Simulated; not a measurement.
Reactions of `[F][In]([F])[SeH]`.

Gas-phase electronic energies from the program, PBE0-D4/def2-TZVP geometries. CCSD(T)/CBS is the MP2 limit (def2-TZVPP, def2-QZVPP) plus CCSD(T) − MP2 in def2-TZVPP, frozen cores. DFT in def2-TZVPP. B3LYP here is the variant with VWN-RPA as its local correlation; programs differ in this. Elements past krypton have def2 core potentials. For Ge, In, Se, Sn outer-core shells are correlated without core-valence functions, which leaves a few kJ/mol of doubt a bond. Scalar relativity is left out up to krypton. One conformer a species, not always the lowest.

```json
{"reaction": "`[F][In]([F])[SeH]` + `NC[SiH3]` → `NC([SiH3])[SeH]` + `[F][InH][F]`", "CCSD(T)/CBS(def2) (kJ/mol)": "144"}
{"reaction": "`[F][In]([F])[SeH]` + `[SiH3]C=S` → `S=C[SiH2][SeH]` + `[F][InH][F]`", "CCSD(T)/CBS(def2) (kJ/mol)": "37"}
{"reaction": "`[F][In]([F])[SeH]` + `[Cl][SnH3]` → `[Cl][SnH2][SeH]` + `[F][InH][F]`", "CCSD(T)/CBS(def2) (kJ/mol)": "?"}
{"reaction": "`[F][In]([F])[SeH]` + `[Cl][GeH]([Cl])[Cl]` → `[Cl][Ge]([Cl])([Cl])[SeH]` + `[F][InH][F]`", "CCSD(T)/CBS(def2) (kJ/mol)": "?"}
{"reaction": "`[F][In]([F])[SeH]` + `C[O][GeH]([F])[F]` → `[F][InH][F]` + `C[O][Ge]([F])([F])[SeH]`", "CCSD(T)/CBS(def2) (kJ/mol)": "47"}
{"reaction": "`[F][In]([F])[SeH]` + `[CH3][GeH3]` → `[CH3][GeH2][SeH]` + `[F][InH][F]`", "CCSD(T)/CBS(def2) (kJ/mol)": "40"}
{"reaction": "`[F][In]([F])[SeH]` + `OPO` → `OP(O)[SeH]` + `[F][InH][F]`", "CCSD(T)/CBS(def2) (kJ/mol)": "74"}
```

Task: Fill in the missing values. (Best estimate.)

Result: Computed: `[F][In]([F])[SeH]` + `[Cl][SnH3]` → `[Cl][SnH2][SeH]` + `[F][InH][F]`: +15.7 kJ/mol; `[F][In]([F])[SeH]` + `[Cl][GeH]([Cl])[Cl]` → `[Cl][Ge]([Cl])([Cl])[SeH]` + `[F][InH][F]`: +43.7 kJ/mol.

Largest T1 diagnostic: 0.017, for `[F][InH][F]`.

Wall times of runs on species here (4 to 11 atoms): PBE0-D4/def2-TZVPP single point (16 runs), 1.1 to 7 s each on 2 to 4 threads, plus one NVIDIA H100 GPU for one of the runs; PBE0-D4/def2-TZVP vibrational analysis (13 runs), 15 s to 3.4 min each on 2 to 4 threads. They ran on various AMD EPYC, Arm Neoverse and Intel Xeon processors (where recorded). Some hosts and some GPUs were shared, so the times are rough. The program was a development build.
